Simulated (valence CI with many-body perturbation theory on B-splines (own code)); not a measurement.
**Forbidden lines of Ts101+**

Method: relativistic CI+MBPT: six valence electrons over a frozen Dirac-Fock core [Ne], radial functions for each j: 9 s, 9 p, 8 d, 6 f, 3 g, 1 h, with the one-electron correlation potential Σ1 (screened to all orders), the two-electron term Σ2, the three-electron term Σ3, Breit, model QED; selected single and double excitations, second order for the rest, scaled by the run's own slope (own B-spline code, finite nucleus).

The last digits are not significant, and no measured levels were compared; by estimate large intervals hold to a few tenths of a per cent, small ones and those within an open d or f shell to about a per cent. Among the levels kept, up to 1800 cm⁻¹ of a level comes from second order outside the variational space, and about a tenth of that is noise between levels of different J, which matters for small intervals. The start configuration was taken from a lighter ion of the sequence.

Lines 1 to 22 of 22 in falling wavelength, among levels below 38670 × 10³ cm⁻¹, chosen from the decays that carry over 1 % of a level's rate. Wavelengths and rates use the calculated energies. Electric multipoles are in the length gauge with retardation, E1 and E2 with the static RPA response of the core. M1 uses the relativistic operator with retardation. S is in atomic units (e²a₀⁴ for E2 and M2, e²a₀⁶ for E3), for M1 in squared Bohr magnetons. Weak lines are less certain than strong ones. Lines between different terms over intervals too small for the method are left out, as are lines whose strength nearly cancels.

Levels are named by their leading jj configuration (3d3/2^4 stands for four electrons in 3d with j = 3/2), which in mixed levels can hold well under half, so a name can repeat and another be missing. Letters in brackets count levels of one name in rising energy.

```tsv
λ vac (Å)	Upper	Lower	Type	A (s⁻¹)	S (a.u.)
9327	(3s^2 3p1/2^2 3p3/2 3d3/2) J=0	(3s^2 3p1/2^2 3p3/2 3d3/2) J=1	M1	3.71e+01	1.12e+00
675.4	(3s^2 3p1/2^2 3p3/2 3d3/2) J=0	(3s^2 3p1/2^2 3p3/2 3d3/2) J=2	E2	8.25e-01	1.04e-04
339.6	(3s^2 3p1/2^2 3p3/2^2) J=0	(3s^2 3p1/2^2 3p3/2^2) J=2	E2	3.59e+01	1.45e-04
19.20	(3s^2 3p1/2^2 3p3/2 3d5/2) J=4	(3s^2 3p1/2^2 3p3/2 3d3/2) J=3	M1	1.50e+09	3.53e+00
3.270	(3s^2 3p1/2 3p3/2^2 3d3/2) J=2 [a]	(3s^2 3p1/2^2 3p3/2 3d3/2) J=0	E2	1.27e+10	2.12e-05
3.269	(3s^2 3p1/2 3p3/2^2 3d3/2) J=2 [a]	(3s^2 3p1/2^2 3p3/2 3d3/2) J=1	M1	5.69e+10	3.68e-01
3.268	(3s^2 3p1/2 3p3/2^2 3d3/2) J=2 [a]	(3s^2 3p1/2^2 3p3/2 3d3/2) J=3	M1	4.95e+10	3.20e-01
3.266	(3s^2 3p1/2 3p3/2^3) J=1	(3s^2 3p1/2^2 3p3/2^2) J=0	M1	1.34e+11	5.20e-01
3.266	(3s^2 3p1/2 3p3/2^2 3d3/2) J=0	(3s^2 3p1/2^2 3p3/2 3d3/2) J=1	M1	4.04e+11	5.22e-01
3.258	(3s^2 3p1/2 3p3/2^2 3d3/2) J=3 [a]	(3s^2 3p1/2^2 3p3/2 3d3/2) J=3	M1	2.37e+11	2.12e+00
3.255	(3s^2 3p1/2 3p3/2^3) J=2	(3s^2 3p1/2^2 3p3/2^2) J=0	E2	2.47e+10	4.03e-05
3.255	(3s^2 3p1/2 3p3/2^2 3d3/2) J=2 [a]	(3s^2 3p1/2^2 3p3/2 3d3/2) J=2	M1	2.14e+11	1.37e+00
3.255	(3s^2 3p1/2 3p3/2^2 3d3/2) J=2 [a]	(3s^2 3p1/2^2 3p3/2 3d3/2) J=2	E2	1.63e+10	2.65e-05
3.251	(3s^2 3p1/2 3p3/2^2 3d3/2) J=0	(3s^2 3p1/2^2 3p3/2 3d3/2) J=2	E2	2.48e+10	8.05e-06
3.251	(3s^2 3p1/2 3p3/2^2 3d3/2) J=4	(3s^2 3p1/2^2 3p3/2 3d3/2) J=3	M1	6.74e+10	7.73e-01
3.251	(3s^2 3p1/2 3p3/2^2 3d3/2) J=4	(3s^2 3p1/2^2 3p3/2 3d3/2) J=3	E2	6.29e+10	1.84e-04
3.238	(3s^2 3p1/2 3p3/2^2 3d3/2) J=4	(3s^2 3p1/2^2 3p3/2 3d3/2) J=2	E2	2.72e+10	7.79e-05
3.235	(3s^2 3p1/2 3p3/2^3) J=1	(3s^2 3p1/2^2 3p3/2^2) J=2	M1	3.44e+11	1.30e+00
3.235	(3s^2 3p1/2 3p3/2^3) J=1	(3s^2 3p1/2^2 3p3/2^2) J=2	E2	6.32e+10	6.00e-05
3.225	(3s^2 3p1/2 3p3/2^2 3d3/2) J=2 [b]	(3s^2 3p1/2^2 3p3/2 3d3/2) J=3	M1	2.06e+11	1.28e+00
3.224	(3s^2 3p1/2 3p3/2^3) J=2	(3s^2 3p1/2^2 3p3/2^2) J=2	M1	2.06e+11	1.28e+00
3.224	(3s^2 3p1/2 3p3/2^3) J=2	(3s^2 3p1/2^2 3p3/2^2) J=2	E2	8.88e+10	1.38e-04
```

Time and hardware: the calculation behind this took 6.5 min (wall time) on one thread of Intel Xeon at 2.3 GHz. The host was shared with other jobs.
